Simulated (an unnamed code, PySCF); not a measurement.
CH4ClFOSi (SMILES CO[SiH](F)Cl), singlet, at a GFN2-xTB geometry, with bond 9-5 at 2.4 times its length. Base run: CASSCF(6,6)/6-31G in PySCF.

Input for PySCF:
```python
from pyscf import gto, scf, mcscf
import numpy

mol = gto.Mole()
mol.atom = '''
    Si    0.125598    0.182204    0.471757
    F     0.053111    1.745392    0.086625
    Cl    1.748104   -0.627348   -0.317605
    O    -1.087536   -0.582025   -0.248987
    C    -2.473124   -0.363389   -0.213430
    H     0.088885    0.188099    1.917626
    H    -2.704835    0.687922   -0.389884
    H    -2.876535   -0.660376    0.756211
    H    -3.551921   -1.827835   -2.092599
'''
mol.basis = '6-31g'
mol.charge = 0
mol.spin = 0
mol.verbose = 4
mol.build()

mf = scf.RHF(mol)
mf.kernel()
mc = mcscf.CASSCF(mf, 6, 6)
mc.fix_spin_(ss=0.0)
mc.kernel()
occ = numpy.linalg.eigvalsh(mc.fcisolver.make_rdm1(mc.ci, mc.ncas, mc.nelecas))[::-1]
ss = mc.fcisolver.spin_square(mc.ci, mc.ncas, mc.nelecas)[0]
print('natural occupations', occ.round(4), ' <S^2>', round(ss, 4))
```

Programs used: unnamed code, PySCF; a row that names a program was run with it.

Variants of this job, named by their change:

| change | ΔE vs base (mEh) | natural occupations | <S^2> of the state | outcome |
|---|---|---|---|---|
| base | 0.000 | 1.99 1.98 1.44 0.56 0.02 0.01 | 0.00 | converged |
| solver = newton | 0.000 | 1.99 1.98 1.44 0.56 0.02 0.01 | 0.00 | converged |
| correction = SC-NEVPT2 | -391.9 | 1.99 1.98 1.44 0.56 0.02 0.01 | 0.00 | converged |
| code = unnamed; correction = SC-NEVPT2, all electrons | -391.8 | - | - | converged |
| start = MP2 natural orbitals | -30.028 | 1.98 1.98 1.44 0.56 0.02 0.02 | 0.00 | converged |
| fix_spin_ = off | 0.000 | 1.99 1.98 1.44 0.56 0.02 0.01 | 0.00 | converged |
| active space = 4 electrons, 5 orbitals | 2.248 | 1.98 1.44 0.56 0.02 0.00 | 0.00 | converged |
| code = unnamed | -30.001 | - | - | converged |
| active space = 10 electrons, 9 orbitals | -15.642 | 2.00 1.99 1.99 1.98 1.44 0.56 0.02 0.01 0.01 | 0.00 | converged |
| state_average = 2 states | - | - | - | not converged |
| active space = 4 electrons, 3 orbitals | 18.692 | 2.00 1.44 0.56 | 0.00 | converged |

Active orbitals are taken around the Fermi level unless the row says otherwise; CASSCF can end in different local minima, and two programs can end on different orbitals. State-averaged rows give the lowest state.

The unnamed code warned in this series: other orbitals give a lower active-space energy.
